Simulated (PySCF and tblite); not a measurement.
Values are calculated unless marked as measured or tabulated.
System: C₄H₃F₃O₂, numbered as in [O:1]=[CH:2]/[CH:3]=[C:4](/[OH:5])[C:6]([F:7])([F:8])[F:9].

Level: BP86/pcSseg-1 + D3(BJ) on GFN2-xTB stationary points, with GFN2-xTB thermal terms. Rates follow Eyring's equation with the number of equivalent paths and no tunnelling. (PySCF 2.14 with density fitting, tblite 0.8.)

(1) How high is the barrier to the rotation about the C2–C3 bond (torsion O1–C2–C3–C4 from 180° to 360°, rising), through which structure does it pass, and what rate follows at 298 K?

Answers

(1) The electronic barrier is 9.2 kcal/mol and ΔG‡(298 K) 8.6 kcal/mol, over a C1 saddle with an imaginary mode of 98i cm⁻¹ (GFN2-xTB). With 2 equivalent paths, k is 5.7×10⁶ s⁻¹, a mean lifetime of the start of 170 ns against this motion. The end lies 3.4 kcal/mol above the start in free energy.

Run time: the run behind this (12 atoms in its input) took 96 s of wall time on one thread of Arm Neoverse V1, with a peak memory of 0.59 GiB. The host was shared with other jobs, which can slow a run.
